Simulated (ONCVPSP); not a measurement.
# Building the ONCV potential for Ag (Z = 47) (PBE, scalar-relativistic).

```
Element                 : silver
Generator               : ONCVPSP 4.0.1
Type                    : optimised norm-conserving Vanderbilt (ONCV)
Functional              : PBE
Relativity              : scalar-relativistic
Frozen core             : [Ar] 3d10
Valence charge          : 19
Reference configuration : 4s2 4p6 4d10 5s1
Partial waves           : 4s+5s: rc 1.25 bohr, ncon 4, nbas 8, qcut 8.8 1/bohr, 2 projectors; 4p: rc 1.10 bohr, ncon 4, nbas 8, qcut 7.5 1/bohr, 2 projectors, debl 2.9 Ha; 4d: rc 2.00 bohr, ncon 4, nbas 8, qcut 8.3 1/bohr, 2 projectors, debl 1.4 Ha
Local potential         : polynomial inside 0.70 bohr (lpopt 5, dvloc0 0 Ha)
Core correction         : Teter function, fcfact 1.75, rcfact 1.3
```

All-electron outer shells of the reference configuration (PBE, scalar-relativistic, ld1.x):

| shell | level (eV) | outermost node (bohr) | outermost maximum (bohr) |
| --- | --- | --- | --- |
| 3d | -358.48 | – | 0.27 |
| 4s | -95.05 | 0.44 | 0.82 |
| 4p | -58.57 | 0.44 | 0.87 |
| 4d | -7.44 | 0.43 | 1.04 |
| 5s | -4.40 | 1.11 | 2.49 |

(1) Is a potential produced?

Results:

(1) No. ONCVPSP 4.0.1 stopped with "oncvpsp: lschvkbb ERROR 2 0 100": the bound-state solver with the separable projectors failed.

Timing: the ONCVPSP run behind this lasted 1 s of wall time on one thread (processor not recorded).
